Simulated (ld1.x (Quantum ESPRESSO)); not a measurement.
**Cutoff test, aluminium (Al), RRKJ**

ld1.x (Quantum ESPRESSO) 7.5 input, shortened:

```
&input
   title='Al', zed=13., rel=1, dft='PBE', iswitch=3,
   config='[Ne] 3s2 3p1 3d-2'
 /
 &inputp
   pseudotype=2, tm=.false., rho0=0.001, lloc=2,
   nlcc=.true., rcore=1.50
 /
3
3S  1  0   2.00   0.00  2.20  2.20  0.0
3P  2  1   1.00   0.00  1.80  1.80  0.0
3D  3  2  -2.00   0.30  1.65  1.65  0.0
 &test
   configts(1)='3s2 3p1'
 /
```

The pseudo-atom Hamiltonian at the reference potential is diagonalised in spherical Bessel functions j_l(qr) that vanish at 20 bohr, with q² up to the cutoff. All-electron valence levels (Ry): 3s -0.5698, 3p -0.1993.

Question: How do the lowest levels (Ry) of each channel move with the cutoff, and are there ghosts?

Answer:

```tsv
cutoff (Ry)	s #1	s #2	p #1	d #1	d #2	f #1	Σ f·Δε (mRy)
8	-0.5590	-0.0226	-0.1979	0.0454	0.1258	0.1021	23.2
10	-0.5649	-0.0230	-0.1980	0.0453	0.1256	0.1021	11.3
12	-0.5679	-0.0232	-0.1980	0.0453	0.1254	0.1021	5.2
15	-0.5692	-0.0233	-0.1980	0.0453	0.1253	0.1021	2.6
18	-0.5696	-0.0233	-0.1981	0.0452	0.1251	0.1021	1.7
21	-0.5696	-0.0233	-0.1984	0.0452	0.1251	0.1021	1.5
25	-0.5696	-0.0233	-0.1988	0.0452	0.1250	0.1021	1.0
30	-0.5697	-0.0234	-0.1992	0.0452	0.1250	0.1021	0.4
35	-0.5698	-0.0234	-0.1993	0.0452	0.1249	0.1021	0.1
400	-0.5698	-0.0234	-0.1993	0.0452	0.1249	0.1021	0.0
```

Result: no extra level below or beside the all-electron valence levels (s, p, d, f tested); 10 mRy is reached at 12 Ry and 1 mRy at 25 Ry.

The run behind this needed 0.8 s of wall time on one thread (processor not recorded).
